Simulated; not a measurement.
Two structures of C3H11AlO, closed shell, reached by relaxing down either side of one saddle point (PBE0-D4/def2-TZVP). Energies are electronic, without zero-point energy. Computed with an electronic-structure code (basis: def2-TZVPP and def2-QZVPP); correlated methods freeze the cores. Extrapolation: Hartree–Fock as exp(−7.88 √X), correlation as X^−2.97. First:

```
16
angstrom
Al -0.0354 -0.1567 -0.0931
C 1.5401 -0.8234 0.9022
C -0.0819 -0.4349 -2.0393
C -1.7609 -0.0574 0.8711
H 1.2443 1.9521 0.5604
O 0.4265 1.8409 0.0628
H 2.4916 -0.5478 0.4311
H 1.5352 -1.9187 0.9425
H 1.5753 -0.4830 1.9441
H -0.3196 -1.4767 -2.2834
H -0.8407 0.1826 -2.5315
H 0.8790 -0.2135 -2.5156
H -2.4855 0.6069 0.3845
H -1.6612 0.2677 1.9136
H -2.2392 -1.0429 0.9066
H -0.2677 2.3049 0.5439
```

Second:

```xyz
16
angstrom
Al -0.6053 0.6213 -0.4269
C 1.8432 -0.6235 1.0404
C -0.0224 -0.3130 -2.0312
C -1.9341 -0.0653 0.8322
H 1.8154 0.4396 0.7907
O -0.0039 2.2095 -0.2390
H 2.2764 -1.1820 0.2122
H 0.8408 -1.0037 1.2527
H 2.4526 -0.7544 1.9343
H 0.0947 -1.3873 -1.8628
H -0.7570 -0.1976 -2.8358
H 0.9267 0.0812 -2.4032
H -2.9348 0.2968 0.5708
H -1.7408 0.2560 1.8600
H -1.9821 -1.1581 0.8262
H -0.2694 2.7805 0.4795
```

Which bonds change from the first to the second?

C₃H₉Al ([CH3][Al]([CH3])[CH3]) + H₂O → C₂H₇AlO ([CH3][Al]([CH3])[OH]) + CH₄; bonds formed: C2–H5; dative contacts that become bonds: Al1–O6; bonds broken: Al1–C2, H5–O6.

Give the saddle point's structure and its height above each. (To be estimated.)

By the calculation: 0.708 eV above the first and 1.607 eV above the second (CCSD(T) at an estimated basis limit (MP2 extrapolated from triple and quadruple zeta, plus CCSD(T) − MP2 in triple zeta)).
```
16
angstrom
Al -0.2073 0.1291 -0.2048
C 1.5394 -0.4401 0.8819
C -0.0674 -0.4401 -2.0655
C -1.8205 -0.1083 0.8796
H 1.1653 0.9804 0.6055
O 0.5494 1.8410 0.0855
H 2.4873 -0.5252 0.3457
H 1.0960 -1.4488 0.8700
H 1.7473 -0.2539 1.9395
H -0.1818 -1.5241 -2.1691
H -0.8482 0.0194 -2.6808
H 0.8960 -0.1692 -2.5069
H -2.6626 0.4655 0.4768
H -1.6839 0.2030 1.9203
H -2.1409 -1.1553 0.8992
H 0.1319 2.4265 0.7232
```

No T1 diagnostic of these runs exceeds 0.011.

The step is the kind of ligand exchange by which a precursor binds to a hydroxyl group, or is hydrolysed, in atomic layer deposition of oxides.

Labels in which every atom is bracketed show which atoms are joined, not bond orders.

For scale, one of the runs: CCSD(T)/def2-TZVPP, 320 basis functions, launched by `dft run in.yaml --threads 8 --pin off --events-out ev --progress --plain --max-ram 19148MiB`. The run took 4.2 min on 8 CPU threads of an Arm Neoverse V1 (shared host), with 13 GiB of host memory at its peak.
